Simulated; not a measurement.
Hf2+, configuration [Xe] 4f14 5d2.

Method: Dirac Kohn-Sham, LDA (Slater exchange, Perdew-Wang correlation), spin-unpolarised, spherical densities, finite nucleus; open shells are shared between the two j in proportion to 2j + 1; Fermi nuclear charge, rms radius 5.347 fm; computed with a radial shooting solver on a logarithmic mesh with Libxc functionals.

Energy parts (eV):
part                       energy
total                  -410503.88
kinetic                 458883.35
electron-nucleus      -1021332.31
Hartree                 160113.21
exchange-correlation     -8168.13

Orbitals (lengths in bohr, moments of r in powers of bohr):
orbital,occ.,eigenvalue (eV),<r>
1s1/2,2,-65137.65,0.01900
2s1/2,2,-11147.16,0.07983
2p1/2,2,-10653.06,0.06614
2p3/2,4,-9462.583,0.07387
3s1/2,2,-2550.989,0.2084
3p1/2,2,-2330.867,0.1982
3p3/2,4,-2075.825,0.2126
3d3/2,4,-1700.936,0.1864
3d5/2,6,-1645.257,0.1908
4s1/2,2,-525.3743,0.4684
4p1/2,2,-435.1199,0.4747
4p3/2,4,-376.5275,0.5079
4d3/2,4,-227.6796,0.5287
4d5/2,6,-216.9473,0.5403
5s1/2,2,-82.1953,1.135
5p1/2,2,-56.5298,1.264
5p3/2,4,-48.6592,1.372
4f5/2,6,-33.1762,0.6698
4f7/2,8,-31.4274,0.6825
6s1/2,0,-17.7817,2.970
5d3/2,0.8,-17.3608,2.074
5d5/2,1.2,-16.7779,2.135
6p1/2,0,-12.7961,3.537
6p3/2,0,-11.8578,3.767
6d3/2,0,-6.0890,5.785
6d5/2,0,-5.9884,5.879
5f5/2,0,-4.2848,6.449
5f7/2,0,-4.2797,6.463

The highest occupied level is 5d5/2 at -16.778 eV. The configuration is held as typed, so some empty levels lie below it. The density falls to 0.001 e/bohr^3 at r = 3.71 bohr. Summed over all electrons, <r^2> = 40.28 bohr^2, which gives a Langevin (diamagnetic) susceptibility term of -31.9 x 10^-6 cm^3/mol.

Run time: the calculation behind this took 0.19 s of wall time on one thread (processor not recorded).
